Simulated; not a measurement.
`[Cl][GaH][Cl]` + `CCNC` → `CC[N](C)[GaH][Cl]` + HCl  (ligand exchange at a Ga–Cl bond)

Gas-phase electronic energies from the program, PBE0-D4/def2-TZVP geometries. CCSD(T)/CBS is the MP2 limit (def2-TZVPP, def2-QZVPP) plus CCSD(T) − MP2 in def2-TZVPP, frozen cores. This one scheme is used for every species. DFT in def2-TZVPP. For Ga outer-core shells are correlated without core-valence functions, which leaves a few kJ/mol of doubt a bond. Scalar relativity is left out up to krypton. One conformer a species, not always the lowest.

`[Cl][GaH][Cl]`:

```xyz
4

Cl   -0.629   -0.672   -1.815
Ga    0.030   -0.124    0.133
Cl    0.315    1.962    0.437
H     0.284   -1.166    1.245
```

`CCNC`:

```xyz
13

C    -1.473    0.838   -0.771
C    -0.487    0.342    0.265
N     0.487   -0.551   -0.324
C     1.487   -1.002    0.616
H    -1.980   -0.001   -1.251
H    -2.225    1.486   -0.316
H    -0.966    1.416   -1.550
H    -1.020   -0.214    1.045
H    -0.014    1.203    0.772
H     0.934   -0.090   -1.108
H     2.225   -1.623    0.105
H     2.019   -0.185    1.133
H     1.012   -1.620    1.384
```

`CC[N](C)[GaH][Cl]`:

Cartesian coordinates in Å:
```
C 1.892 -0.344 -0.007
C 0.774 0.579 -0.470
N -0.545 0.194 -0.015
C -1.062 -1.020 -0.598
Ga -1.444 1.196 1.190
Cl -3.383 0.439 1.733
H 1.758 -1.360 -0.382
H 1.929 -0.387 1.084
H 2.857 0.017 -0.370
H 0.779 0.630 -1.569
H 0.984 1.595 -0.117
H -2.092 -1.186 -0.278
H -1.054 -0.961 -1.696
H -0.481 -1.905 -0.311
H -0.912 2.512 1.807
```

HCl:

```xyz
2

Cl    0.153   -0.092    0.614
H    -0.153    0.092   -0.614
```

Question: Is it downhill or uphill in electronic energy at CCSD(T)/CBS, and by how much? (Estimate.)

Answer: Computed: Uphill: ΔE = +61.9 kJ/mol.

Question: What do these levels give: r2SCAN-D4, ωB97X-V, ωB97M-V, PBE, PBE0, MP2/def2-TZVPP, SCS-MP2/def2-TZVPP, CCSD/def2-TZVPP, MP2/def2-QZVPP, SCS-MP2/def2-QZVPP, MP2/CBS(def2), CCSD/CBS(def2)? (An estimate is asked.)

Answer: the program gave: r2SCAN-D4 72.7, ωB97X-V 73.6, ωB97M-V 74.0, PBE 75.3, PBE0 81.2, MP2/def2-TZVPP 59.4, SCS-MP2/def2-TZVPP 64.3, CCSD/def2-TZVPP 66.7, MP2/def2-QZVPP 59.3, SCS-MP2/def2-QZVPP 64.8, MP2/CBS(def2) 59.8, CCSD/CBS(def2) 67.1 kJ/mol.

Largest T1 diagnostic among the species: 0.013.

From PBE to PBE0 (25 % exact exchange), in def2-TZVPP and without D4, ΔE moves by +5.9 kJ/mol. The D4 term adds −13.5 kJ/mol with B3LYP and −7.7 kJ/mol with PBE0; it sums over pairs of atoms, weighted by their polarisabilities, and B3LYP, whose exchange is more repulsive, gets the larger term.

B3LYP here is the variant with VWN-RPA as its local correlation; programs differ in this.

Wall-clock times of runs on species here (2 to 15 atoms): CCSD(T)/def2-QZVPP single point, 0.95 s on 2 threads; r2SCAN-D4/def2-TZVPP single point (4 runs), 0.6 to 14 s each on 2 to 4 threads, plus one NVIDIA H100 GPU for one of the runs; wB97X-V/def2-TZVPP single point (4 runs), 0.6 to 17 s each on 2 to 4 threads, plus one NVIDIA H100 GPU for one of the runs; wB97M-V/def2-TZVPP single point (4 runs), 0.8 to 15 s each on 2 to 4 threads, plus one NVIDIA H100 GPU for one of the runs; PBE0-D4/def2-TZVP relaxation (4 runs), 0.65 to 52 s each on 2 to 4 threads, plus one NVIDIA H100 GPU for one of the runs; PBE0-D4/def2-TZVP vibrational analysis (3 runs), 1.5 s to 2 min each on 2 to 4 threads. The processor was AMD EPYC 7R13 (where recorded). Some hosts and some GPUs were shared with other jobs. The program was a development build.
